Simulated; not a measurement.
Kinetic energies: the exact non-interacting value of the Kohn-Sham orbitals and orbital-free approximations, as 100 (|E| - |E exact|)/|E exact|, negative where the magnitude is too small. Species: Cu+ [Ar] 3d10; No+ [Rn] 5f14 7s1; Rf2+ [Rn] 5f14 7s2; Rn [Rn]. All-electron calculation, non-relativistic Kohn-Sham, r2SCAN, spin-polarised, spherical densities, point nucleus; meta-GGA in the generalised Kohn-Sham scheme. Program: a radial shooting solver on a logarithmic mesh with Libxc functionals. Every spin shell is full or empty, so the densities are truly spherical. Functionals are evaluated on that one density, not self-consistently.

[
 {"functional": "exact (hartree)", "Cu+": "1639.05", "No+": "32788.9", "Rf2+": "34335.2", "Rn": "21866.5"},
 {"functional": "Thomas-Fermi", "Cu+": "-6.43", "No+": "-4.25", "Rf2+": "-4.22", "Rn": "-4.49"},
 {"functional": "von Weizsacker", "Cu+": "-50.03", "No+": "-67.38", "Rf2+": "-67.59", "Rn": "-65.44"},
 {"functional": "TF + vW", "Cu+": "+43.54", "No+": "+28.37", "Rf2+": "+28.19", "Rn": "+30.07"},
 {"functional": "TF + vW/9", "Cu+": "-0.88", "No+": "-0.63", "Rf2+": "-0.62", "Rn": "-0.65"},
 {"functional": "TF + vW/5", "Cu+": "+3.56", "No+": "+2.27", "Rf2+": "+2.26", "Rn": "+2.42"},
 {"functional": "LC94", "Cu+": "-0.12", "No+": "+0.05", "Rf2+": "+0.05", "Rn": "+0.05"},
 {"functional": "APBEK", "Cu+": "-0.03", "No+": "+0.06", "Rf2+": "+0.06", "Rn": "+0.07"},
 {"functional": "revAPBEK", "Cu+": "+0.22", "No+": "+0.18", "Rf2+": "+0.18", "Rn": "+0.20"},
 {"functional": "Perdew 92", "Cu+": "-0.87", "No+": "-0.62", "Rf2+": "-0.62", "Rn": "-0.64"},
 {"functional": "Thakkar", "Cu+": "-0.55", "No+": "-0.83", "Rf2+": "-0.83", "Rn": "-0.78"},
 {"functional": "Pearson", "Cu+": "-1.33", "No+": "-0.75", "Rf2+": "-0.75", "Rn": "-0.79"},
 {"functional": "LKT", "Cu+": "+23.70", "No+": "+14.54", "Rf2+": "+14.44", "Rn": "+15.51"},
 {"functional": "PG1", "Cu+": "+18.79", "No+": "+11.31", "Rf2+": "+11.23", "Rn": "+12.08"},
 {"functional": "DePristo-Kress", "Cu+": "-0.20", "No+": "-0.19", "Rf2+": "-0.19", "Rn": "-0.18"},
 {"functional": "Ernzerhof", "Cu+": "-0.48", "No+": "-0.44", "Rf2+": "-0.44", "Rn": "-0.45"}
]

Time and hardware: 4 timed runs behind this took 0.16 to 0.32 s of wall time each, on one thread (processor not recorded).
